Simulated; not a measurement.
Values are calculated unless marked as measured or tabulated.
Minus the highest occupied eigenvalue as an estimate of the ionisation energy, Rn to Rn19+. The LB94 potential has the -1/r tail that LDA and GGA lack but no energy functional. Code: a radial shooting solver on a logarithmic mesh with Libxc functionals. Model: non-relativistic Kohn-Sham, LB94 model potential, spin-polarised, spherical densities, point nucleus; open shells are filled with parallel spins first (spin-orbit coupling, left out, can overturn this in heavy ions); relativity is left out, which matters for an element this heavy.

| species | configuration | HOMO | -e(HOMO) (eV) | <r> (bohr) | IE, NIST (eV) | kind |
|---|---|---|---|---|---|---|
| Rn | [Rn] | 6p | 12.240 | 2.50 | 10.749 | exp. |
| Rn+ | [Hg] 6p5 | 6p down | 20.764 | 2.37 | 19.0 | theory |
| Rn2+ | [Hg] 6p4 | 6p down | 30.099 | 2.26 | 29 | semi-emp. |
| Rn3+ | [Hg] 6p3 | 6p up | 40.320 | 2.21 | 37 | theory |
| Rn4+ | [Hg] 6p2 | 6p up | 50.689 | 2.13 | 53 | theory |
| Rn5+ | [Hg] 6p1 | 6p up | 61.640 | 2.06 | 64 | theory |
| Rn6+ | [Hg] | 6s | 85.705 | 1.82 | 88 | theory |
| Rn7+ | [Xe] 4f14 5d10 6s1 | 6s up | 98.679 | 1.78 | 102 | theory |
| Rn8+ | [Xe] 4f14 5d10 | 5d | 159.63 | 1.04 | 154 | theory |
| Rn9+ | [Xe] 4f14 5d9 | 5d down | 180.55 | 1.02 | 174 | theory |
| Rn10+ | [Xe] 4f14 5d8 | 5d down | 202.05 | 1.00 | 195 | theory |
| Rn11+ | [Xe] 4f14 5d7 | 5d down | 224.14 | 0.984 | 218 | theory |
| Rn12+ | [Xe] 4f14 5d6 | 5d down | 246.82 | 0.968 | 240 | theory |
| Rn13+ | [Xe] 4f14 5d5 | 5d up | 272.03 | 0.959 | 264 | theory |
| Rn14+ | [Xe] 4f14 5d4 | 5d up | 295.63 | 0.945 | 293 | theory |
| Rn15+ | [Xe] 4f14 5d3 | 5d up | 319.72 | 0.931 | 317 | theory |
| Rn16+ | [Xe] 4f14 5d2 | 5d up | 344.32 | 0.918 | 342 | theory |
| Rn17+ | [Xe] 4f14 5d1 | 5d up | 369.42 | 0.906 | 367 | theory |
| Rn18+ | [Xe] 4f14 | 5p | 473.28 | 0.830 | 488 | theory |
| Rn19+ | [Kr] 4d10 4f14 5s2 5p5 | 5p down | 500.99 | 0.821 | 520 | theory |

Reference values: NIST Atomic Spectra Database (exp. = measured, semi-emp. = semi-empirical, theory = theoretical value adopted there). Relativity is left out here, which matters for elements this heavy. Open shells are spherical and high-spin; term and fine-structure splittings are not resolved.

Timing: 20 timed runs behind this needed 0.26 to 7 s of wall time each (median 0.3 s), on one thread (processor not recorded).
